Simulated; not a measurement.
Results of a calculation; reference values are marked as such.
All-electron atom: the germanium ion Ge2+ in [Ar] 3d10 4s2 (the NIST ground configuration).

Code: a radial shooting solver on a logarithmic mesh with Libxc functionals. Model: Dirac Kohn-Sham, SOGGA, spin-unpolarised, spherical densities, finite nucleus; Fermi nuclear charge, rms radius 4.0742 fm.

Energy parts (hartree):
| part | energy |
|---|---|
| total | -2096.31011 |
| kinetic | 2140.70947 |
| electron-nucleus | -5039.56433 |
| Hartree | 879.84193 |
| exchange-correlation | -77.29719 |

Orbitals (lengths in bohr, moments of r in powers of bohr; r(90%) holds 90 % of the orbital's charge):
| orbital | occ. | eigenvalue (hartree) | <r> | r(90%) |
|---|---|---|---|---|
| 1s1/2 | 2 | -403.0874 | 0.04702 | 0.0840 |
| 2s1/2 | 2 | -51.07717 | 0.2099 | 0.325 |
| 2p1/2 | 2 | -45.52687 | 0.1813 | 0.297 |
| 2p3/2 | 4 | -44.35691 | 0.1849 | 0.302 |
| 3s1/2 | 2 | -6.90712 | 0.6246 | 0.934 |
| 3p1/2 | 2 | -5.07710 | 0.6400 | 0.985 |
| 3p3/2 | 4 | -4.91993 | 0.6507 | 1.00 |
| 3d3/2 | 4 | -1.81671 | 0.7288 | 1.23 |
| 3d5/2 | 6 | -1.79511 | 0.7339 | 1.24 |
| 4s1/2 | 2 | -1.07032 | 1.939 | 2.87 |

The highest occupied level is 4s1/2 at -29.125 eV. For comparison, the ionisation energy in NIST's Atomic Spectra Database is 34.058 eV (measured). In exact Kohn-Sham theory the highest level is minus the ionisation energy, but local and semilocal functionals leave it too shallow, through self-interaction and a potential that decays too fast; potentials with the right tail come closer. The electron density at the nucleus is 3.167e+04 e/bohr^3. Summed over all electrons, <r^2> = 19.61 bohr^2, which gives a Langevin (diamagnetic) susceptibility term of -15.5 x 10^-6 cm^3/mol. The density falls to 0.001 e/bohr^3 at r = 3.41 bohr.

Run time: the calculation behind this took 0.11 s of wall time on one thread (processor not recorded).
